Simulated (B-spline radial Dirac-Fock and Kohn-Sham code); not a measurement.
Method: Dirac-Fock ΔSCF + Breit + QED. Computed with a B-spline atomic structure program. Free atoms and ions in their tabulated ground configurations, energies from the vacuum level.

**Question.** Order these levels by binding energy, lowest first.
A. La⁴⁺ 2p1/2
B. Eu⁴⁺ 2s
C. Er⁴⁺ 2p3/2
D. Sm 2s
E. Md 3s
F. Cs⁵⁺ 2p1/2

**Answer.** F (5428.9 eV), A (5945.7 eV), E (7450.4 eV), D (7745.6 eV), B (8120.1 eV), C (8418.8 eV).
